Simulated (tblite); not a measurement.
Compound: C₄H₂Cl₂P₂.
SMILES: `Clc1ccpc(Cl)p1`

Calculated harmonic vibrations of the isolated species, GFN2-xTB (tblite), most abundant isotopes, no scaling. The method is semi-empirical: single wavenumbers can be off by several per cent or more.

Harmonic wavenumbers (cm⁻¹): 86.8, 112.8, 161.7, 245.9, 275.3, 285.6, 293.9, 377.6, 469.0, 502.5, 564.1, 698.0, 774.5, 811.8, 824.4, 898.1, 901.6, 1016.4, 1184.6, 1277.9, 1396.8, 1453.9, 3040.0, 3050.9.

A = 1894, B = 703.6, C = 513.0 MHz; mass 181.901 u (most abundant isotopes); point group Cs, symmetry number 1.

Q: What is the zero-point energy?

A: ½Σν̃ = 10352 cm⁻¹ = 29.60 kcal/mol.

Q: Entropy at 298.15 K, 1 bar (ideal gas, RRHO, classical rotation)?

A: Translation 41.53, rotation 30.53, vibration 20.11: S = 92.2 cal/(mol K).

Q: And Cp and H(298.15 K) − H(0)?

A: Cp = 30.50 cal/(mol K), of which vibrations give 22.55 (their classical limit is 24 R = 47.7); H(298.15 K) − H(0) = 5.77 kcal/mol without the zero-point energy, 3.40 from vibrations.

Q: What must be added to the electronic energy to get the Gibbs energy at 298.15 K and 1 bar?

A: ZPE + [H(298.15 K) − H(0)] − T·S = 29.60 + 5.77 − 27.48 = 7.89 kcal/mol.

Q: Which modes carry the vibrational entropy at 298.15 K?

A: 86.8 cm⁻¹: 3.73; 112.8 cm⁻¹: 3.22; 161.7 cm⁻¹: 2.53; 245.9 cm⁻¹: 1.76; 275.3 cm⁻¹: 1.56; 285.6 cm⁻¹: 1.50 cal/(mol K); the other 18 give 5.81 together.

Q: Blend soft modes into free rotors: weight 1/[1 + (100 cm⁻¹/ν̃)⁴] for the oscillator and the rest for a rotor with moment μB/(μ + B), μ = h/(8π²ν), B = 10⁻⁴⁴ kg m². What vibrational entropy results?

A: 19.46 cal/(mol K) in place of 20.11, which changes −T·S at 298.15 K by +0.19 kcal/mol.

Hindered rotation and anharmonicity are outside this model.

Hardware: one thread, Arm Neoverse V2 (aarch64), no GPU, shared host with 96 logical CPUs at a one-minute load of 30. Cost: 0.36 s of wall time. This covers the Hessian and the dipole derivatives.
